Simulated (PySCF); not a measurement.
# Spinor energies of At(68+) (astatine, charge +68)

Start: [Ne] 3s2 3p5; 3p1/2 filled at m_j = -1/2, +1/2; 3p3/2 filled at m_j = -1/2, +1/2, +3/2. Calculated with PySCF 2.14 in an even-tempered Gaussian basis (17 s from 24 bohr⁻², ratio 2.4; 15 p from 31 bohr⁻², ratio 2.4; 4 d from 110 bohr⁻², ratio 2.6; 4 f from 160 bohr⁻², ratio 2.6): generalised Hartree-Fock with the X2C-1e Hamiltonian and a Gaussian nucleus; one run each with spin-orbit coupling (SO) switched off, then screened by Boettger's factors.

| spinor shell | electrons | ε, spin-free (eV) | ε, screened SO (eV) | weight of nominal j (screened SO) | rms radius, screened SO (bohr) |
| --- | --- | --- | --- | --- | --- |
| 1s1/2 | 2 | -102011.0 | -101959.7 | 1.000 | 0.0172 |
| 2s1/2 | 2 | -23139.0 | -23121.7 | 1.000 | 0.0687 |
| 2p1/2 | 2 | -20548.8 | -22475.8 | 1.000 | 0.0578 |
| 2p3/2 | 4 | -20548.8 | -19818.9 | 1.000 | 0.0662 |
| 3s1/2 | 2 | -9142.0 | -9136.3 | 1.000 | 0.166 |
| 3p1/2 | 2 | -8381.2 | -8882.7 | 1.000 | 0.157 |
| 3p3/2 | 3 | -8381.2 | -8185.8 | 1.000 | 0.171 |

| quantity | spin-free | screened SO |
| --- | --- | --- |
| E (hartree) | -17405.56494 | -17459.35458 |
| M_J | 3/2 | 3/2 |
| ⟨J²⟩ | 3.750 | 3.750 |
| ⟨L²⟩ | 2.000 | 2.087 |
| ⟨S²⟩ | 0.750 | 0.837 |

Each row is a mean over spinors that exchange with the open shell spreads, by up to 33.528 eV (3s1/2).

Breit and QED terms are absent; they matter most for the inner s and p1/2 levels.

Densities and radii are taken from the X2C orbitals without a picture-change correction, which distorts them close to the nucleus.

Without spin-orbit coupling the j labels of p, d and f shells carry no meaning; the spin-free column gives the mean over the occupied spinors of each nl shell.
